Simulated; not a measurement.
Results of a calculation; reference values are marked as such.
Problem. Successive ionisation energies (eV) of one element, from differences of total energies of ions in their ground configurations, starting at charge 0: 7.104, 13.067, 26.840, 42.871, 60.314, 78.962, 98.678, 119.37, 140.95, 166.53. Level of theory: Dirac Kohn-Sham, LDA (Slater exchange, Perdew-Wang correlation), spin-unpolarised, spherical densities, point nucleus; open shells fill j = l - 1/2 first (a radial shooting solver on a logarithmic mesh with Libxc functionals). Which element is it?

Solution. Mendelevium (Z = 101). The first species listed is Md in [Rn] 5f13 7s2, the last Md9+ in [Rn] 5f6.

Cost: 11 timed runs behind this needed 0.26 to 5.5 s of wall time each (median 0.29 s), on one thread (processor not recorded).
